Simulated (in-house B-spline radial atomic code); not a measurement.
Whole-atom quantities along the 98-electron series, configuration 1s2 2s2 2p6 3s2 3p6 3d10 4s2 4p6 4d10 4f14 5s2 5p6 5d10 5f5/2(6) 5f7/2(6) 6s2 6p6. Breit and QED terms are first order and not part of the total energy; the density at the nucleus is averaged over the nuclear charge. Computed with a radial B-spline atomic code at the basis-set limit: Dirac-Hartree-Fock, jj configuration that fills j = l - 1/2 first, finite nuclei.

| ion | Z | E/Z² (Eh) | Σ<r²> (bohr²) | n(0)/Z³ (bohr⁻³) | Lamb diamagnetic shielding (ppm) | repulsion over attraction | Breit energy (eV) | self-energy (eV) | vacuum polarisation (eV) |
| --- | --- | --- | --- | --- | --- | --- | --- | --- | --- |
| Fm2+ | 100 | -3.4863 | 52.08 | 10.457 | 16329.2 | 0.13339 | 1353.62 | 1339.39 | -360.97 |
| Md3+ | 101 | -3.5086 | 47.248 | 11.039 | 16644.5 | 0.13225 | 1405.24 | 1402.95 | -384.81 |
| No4+ | 102 | ? | ? | ? | ? | ? | ? | ? | ? |
| Lr5+ | 103 | -3.5538 | 40.225 | 12.263 | 17292.4 | 0.12982 | 1513.58 | 1539.38 | -437.32 |
| Rf6+ | 104 | ? | ? | ? | ? | ? | ? | ? | ? |
| Db7+ | 105 | -3.5997 | 35.124 | 13.727 | 17968.7 | 0.12724 | 1629.25 | 1689.94 | -497.77 |
| Sg8+ | 106 | -3.623 | 33.029 | 14.538 | 18318.4 | 0.12591 | 1689.99 | 1771.25 | -531.29 |
| Bh9+ | 107 | -3.6466 | 31.16 | 15.408 | 18676.6 | 0.12455 | 1752.77 | 1857.03 | -567.24 |
| Hs10+ | 108 | -3.6704 | 29.478 | 16.372 | 19044.1 | 0.12317 | 1817.7 | 1946.46 | -605.98 |

Q: Fill in the row of No4+.

A: E/Z² (Eh): -3.5311; Σ<r²> (bohr²): 43.415; n(0)/Z³ (bohr⁻³): 11.661; Lamb diamagnetic shielding (ppm): 16965.6; repulsion over attraction: 0.13105; Breit energy (eV): 1458.56; self-energy (eV): 1469.56; vacuum polarisation (eV): -410.31.

Q: Fill in the row of Rf6+.

A: E/Z² (Eh): -3.5766; Σ<r²> (bohr²): 37.498; n(0)/Z³ (bohr⁻³): 12.97; Lamb diamagnetic shielding (ppm): 17626.9; repulsion over attraction: 0.12855; Breit energy (eV): 1570.47; self-energy (eV): 1612.75; vacuum polarisation (eV): -466.51.

Q: With what power of Z does the column «self-energy (eV)» change over this range?

A: A fit of the logarithm of its size against log Z from Z = 100 to 108 has slope 4.86. One-loop self-energy scales as Z⁴F(Zα), with F falling from low Z to about Z = 90.

Run times: 9 timed runs behind this took 1.3 to 1.9 s of wall time each (median 1.5 s), on one thread (processor not recorded).
